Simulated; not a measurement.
Kinetic energies: the exact non-interacting value of the Kohn-Sham orbitals and orbital-free approximations, in hartree. Species: Au78+ 1s1; Be [He] 2s2; Cs22+ [Ar] 3d10 4s2 4p3; Xe3+ [Kr] 4d10 5s2 5p3. Calculated with a radial shooting solver on a logarithmic mesh with Libxc functionals: non-relativistic Kohn-Sham, exchange-only B88, spin-polarised, spherical densities, point nucleus. Every spin shell is full or empty, so the densities are truly spherical. Functionals are evaluated on that one density, not self-consistently.

exact: Au78+ 3120.28; Be 14.5664; Cs22+ 7340.57; Xe3+ 7229.90
Thomas-Fermi: Au78+ 2863.9; Be 13.077; Cs22+ 6953.5; Xe3+ 6854.6
TF + vW: Au78+ 5984.1; Be 26.709; Cs22+ 10017; Xe3+ 9785.8
APBEK: Au78+ 3189.3; Be 14.586; Cs22+ 7351.8; Xe3+ 7237.3
revAPBEK: Au78+ 3217.2; Be 14.707; Cs22+ 7365.1; Xe3+ 7249.6
Thakkar: Au78+ 3200.3; Be 14.621; Cs22+ 7301.0; Xe3+ 7185.7
Pearson: Au78+ 3051.4; Be 13.960; Cs22+ 7273.8; Xe3+ 7164.0
LKT: Au78+ 5080.0; Be 22.486; Cs22+ 8762.9; Xe3+ 8576.7
PG1: Au78+ 4852.2; Be 21.404; Cs22+ 8460.9; Xe3+ 8286.4
Ernzerhof: Au78+ 3334.7; Be 14.897; Cs22+ 7315.8; Xe3+ 7199.5

Timing: 4 timed runs behind this needed 0.04 to 0.21 s of wall time each, on one thread (processor not recorded).
